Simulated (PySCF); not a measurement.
Spin states and ions at one geometry of [ReO2(CN)3]−

PySCF 2.14.0, UKS BP86, Re def2-SVP with ECP60, O def2-SVP, C def2-SVP, N def2-SVP; non-relativistic Hamiltonian with scalar-relativistic core potentials where named; density fitting; no spin-orbit coupling; singlets restricted, open shells unrestricted. The geometry is relaxed for charge -1, doublet, vacuum:

```xyz
9

Re   -0.5541    0.0000    0.0000
O    -1.3582    0.0000    1.5374
O    -1.3578    0.0001   -1.5376
C     1.5215   -0.0001   -0.0001
N     2.7019   -0.0001   -0.0003
C    -0.3639    2.1368    0.0001
N    -0.2387    3.3104    0.0002
C    -0.3639   -2.1368    0.0001
N    -0.2385   -3.3103    0.0002
```

Energies count from the relaxed state; an electron taken off or put on is at rest in vacuum. Charges and spins are Mulliken's.

Problem. Order these states by energy, lowest first.
A. charge -1, quartet, vacuum
B. charge 0, triplet, vacuum
C. charge -1, doublet, vacuum
D. charge 0, singlet, vacuum

Solution. C (0.00 eV), A (3.39 eV), D (4.89 eV), B (6.53 eV).

Problem. How do charge and spin on the first atom follow?

Solution. 
```tsv
state	spin squared	charge on Re1 (e)	spin on Re1 (e)	dipole about the centre of mass (D)
charge -1, doublet, vacuum	0.75	0.67	0.59	2.53
charge -1, quartet, vacuum	3.76	0.54	1.26	2.15
charge 0, singlet, vacuum	0.00	0.87	0.00	1.54
charge 0, triplet, vacuum	2.01	0.77	0.59	0.93
```

With an electron taken off (singlet, the lower of the two states computed) the charges change, summed by element, by Re +0.19 e, O +0.24 e, C +0.15 e, N +0.42 e. The vertical ionisation energy is 4.89 eV, against −ε(HOMO) = 2.08 eV over both spins of the relaxed state. The level lies 2.8 eV too high, as is usual for semilocal functionals and global hybrids, which keep a self-interaction error.

Open shells may have lower solutions than those found.

Time and hardware: 5 timed runs behind this (inputs of 9 atoms) took 4 s to 3.1 min of wall time each (median 8.3 s), on 4 threads of Arm Neoverse V1. The hosts were shared, so the times are rough.
